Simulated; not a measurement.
Start from `[AlH2][O]C=S` and change one atom or group to get `[CH3][GeH2][O]C=S`.

PBE0-D4/def2-TZVP geometries, multiplicity 1. Each molecule was computed in one conformer, which needn't be the lowest.

Scalar relativity is left out up to krypton.

```
                                        property  `[AlH2][O]C=S`
         HOMO–LUMO gap (ωB97M-V/def2-TZVPP) / eV            8.42
             HOMO energy (B3LYP/def2-TZVPP) / eV           -6.29
             LUMO energy (B3LYP/def2-TZVPP) / eV           -2.25
size of the dipole moment (B3LYP/def2-TZVPP) / D            3.68
  size of the dipole moment (PBE/def2-TZVPP) / D            3.55
              LUMO energy (PBE0/def2-TZVPP) / eV           -2.03
```

Problem. Give the same properties after the change, and the shifts. (Estimate.)

Solution. The program gave:
| property | `[CH3][GeH2][O]C=S` | shift |
| --- | --- | --- |
| HOMO–LUMO gap (ωB97M-V/def2-TZVPP) / eV | 9.46 | 1.04 |
| HOMO energy (B3LYP/def2-TZVPP) / eV | -6.06 | 0.23 |
| LUMO energy (B3LYP/def2-TZVPP) / eV | -1.42 | 0.83 |
| size of the dipole moment (B3LYP/def2-TZVPP) / D | 5.22 | 1.54 |
| size of the dipole moment (PBE/def2-TZVPP) / D | 5.09 | 1.54 |
| LUMO energy (PBE0/def2-TZVPP) / eV | -1.21 | 0.82 |

With PBE0 the HOMO rises by 0.23 eV and the LUMO rises by 0.82 eV, so the gap widens by about 0.59 eV. PBE moves the HOMO by 0.23 eV and ωB97M-V by 0.24 eV. Dipoles are sizes alone; their direction can turn.

B3LYP here is the variant with VWN-RPA as its local correlation; programs differ in this.

Positive LUMOs are unbound, so they and the gaps depend on the basis.

Wall times of runs on species here (7 to 11 atoms): PBE0-D4/def2-TZVPP single point (2 runs), 1.1 to 3.3 s each on 2 to 4 threads; B97M-V/def2-TZVPP single point, 2.8 s on 2 threads; wB97M-V/def2-TZVPP single point (2 runs), 3.5 to 12 s each on 2 to 4 threads; PBE0-D4/def2-TZVP vibrational analysis, 33 s on 2 threads; PBE0-D4/def2-TZVP relaxation (2 runs), 11 to 89 s each on 2 to 4 threads. They ran on AMD EPYC 9R45 or Arm Neoverse V2. The hosts were shared, so the times are rough. The program was a development build.
